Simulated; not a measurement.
Geometry (Å), basis cc-pVTZ:
```xyz
8

B     -0.80708     0.23356    -0.04264
N      0.70790    -0.11186     0.01264
H     -1.54210    -0.74848    -0.37385
H     -1.13051     1.32526    -0.32549
H     -1.51450    -0.44507     0.76568
H      0.92284    -1.07938     0.26505
H      1.19132     0.49176     0.68658
H      1.15305     0.07112    -0.89324
```

Output of a run of the program:

```
WARN dft: RAYON_NUM_THREADS=1 ignored (pool sized by the plan → 1); use --threads N
Functional definition: HF
integrals: 0.06 GiB planned
260 factors; integrals over basis functions are off by at most 9.5e-1 eV
342 factors; integrals over basis functions are off by at most 7.1e-1 eV
mean field: 0.23 GiB planned
mean field evaluation 1: about -2236.7211 eV, gradient 3.1e1 eV
mean field evaluation 2: about -2239.8138 eV, gradient 1.5e1 eV
mean field evaluation 4: about -2240.7109 eV, gradient 4.8e-1 eV
mean field evaluation 8: about -2240.7143 eV, gradient 2.8e-6 eV
mean field -2240.71427599 eV, -82.3447308320 hartree, gradient 2.8e-6 eV, S^2 0.757841; 0 other end points of the search recorded, 0 dependent functions left out
2 core orbitals not correlated
reference -2240.71427599 eV, -82.3447308320 hartree; 7, 6 occupied and 135, 136 virtual orbitals, 342 factors
second order -9.17156396 eV of doubles, -0.00000000 eV of singles
Total energy: -2249.88583995 eV, -82.6817795907 hartree
```

Question: Write an input that produces this run.

Answer: Several could match; the one computed here: 
```yaml
crystal:
  periodic: [false, false, false]
  atoms:
    - {symbol: B, position_ang: [-0.80708184, 0.23355661, -0.04263948]}
    - {symbol: N, position_ang: [0.70790059, -0.11185525, 0.01263700]}
    - {symbol: H, position_ang: [-1.54209566, -0.74848484, -0.37384746]}
    - {symbol: H, position_ang: [-1.13051212, 1.32525768, -0.32548686]}
    - {symbol: H, position_ang: [-1.51449509, -0.44506862, 0.76568210]}
    - {symbol: H, position_ang: [0.92283706, -1.07938073, 0.26504867]}
    - {symbol: H, position_ang: [1.19131778, 0.49176416, 0.68657754]}
    - {symbol: H, position_ang: [1.15305309, 0.07111606, -0.89323561]}
basis:
  gaussian:
    orbitals: cc-pVTZ
    fitting: {mean_field: def2-universal-jkfit, correlation: cc-pVTZ-RIFIT.json}
total_charge: 1
magnetization: {spin_polarized: true, initial_magnetization: 1}
correlation: {method: mp2, electrons: outside_noble_gas}
``` A basis named .json is the Basis Set Exchange file of that set.

Keys are those of the program.
